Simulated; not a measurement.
All-electron atom: the berkelium ion Bk67+ in [Ar] 3d8 4s2 5s2 (not the ground configuration). All-electron calculation, Dirac Kohn-Sham, HCTH/407, spin-unpolarised, spherical densities, point nucleus; open shells fill j = l - 1/2 first. Program: a radial shooting solver on a logarithmic mesh with Libxc functionals.

Spin-orbit splittings of the eigenvalues, e(l+1/2) - e(l-1/2), with zeta = 2 splitting/(2l+1) and mean radii in bohr:

shell  occ.  splitting (eV)  zeta (eV)  <r> j=l-1/2  <r> j=l+1/2
2p        6            5032       3355      0.04163      0.05247
3p        6            1251      833.7       0.1236       0.1414
3d        8           252.7      101.1       0.1209       0.1260
4p        0           451.6      301.1       0.2534       0.2786
4d        0           93.59      37.44       0.2627       0.2694

The run behind this needed 0.1 s (wall time) on one thread of Intel Xeon Platinum 8375C. The host was shared, so the time is rough.
